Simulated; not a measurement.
Coupled-cluster diagnostics for the cluster Ge₂C₂⁺ (the lowest doublet isomer of a short search).

Geometry of the doublet (r2SCAN-D4/def2-SVP):

```xyz
4

Ge    0.250   -2.066   -1.415
Ge   -0.254    2.060    1.422
C    -0.060    0.519    0.353
C     0.065   -0.513   -0.360
```

Correlated methods freeze 20 core orbitals; core or outer-core shells of Ge are correlated, in sets that lack core-valence functions. The structure comes from a short search, and lower isomers may exist.

Geometry of the charge 1 quartet (r2SCAN-D4/def2-SVP):

```csv
atom,x (Å),y (Å),z (Å)
Ge1,-2.102,1.278,0.204
Ge2,2.080,-1.261,-0.201
C3,0.554,-0.338,-0.054
C4,-0.533,0.321,0.050
```

Task: Estimate the CCSD(T) correlation energy, the shares of MP2 and (T), T1 and the reference's ⟨S²⟩ for: charge 1, doublet, own geometry in def2-SVP; charge 1, quartet, own geometry in def2-SVP; and the rough time on 4 threads of Arm Neoverse V1 on a shared host.

Result: 
```tsv
state	basis	correlation (eV)	MP2 share (%)	(T) share (%)	T1	⟨S²⟩ (pure)	wall time	remarks
charge 1, doublet, own geometry	def2-SVP	-17.746	92.5	4.5	0.035	0.97 (0.75)	21 s	spin-contaminated (⟨S²⟩ 0.97)
charge 1, quartet, own geometry	def2-SVP	-17.055	91.8	4.7	0.040	4.09 (3.75)	14 s	spin-contaminated (⟨S²⟩ 4.09)
```
Customary marks for T1 are 0.02 (closed shells), 0.045 (open shells) and about 0.05 (3d metals). T1 exceeds 0.02 in 2 of 2 rows and 0.045 in 0; the higher it lies, the less the single-reference result can be trusted.
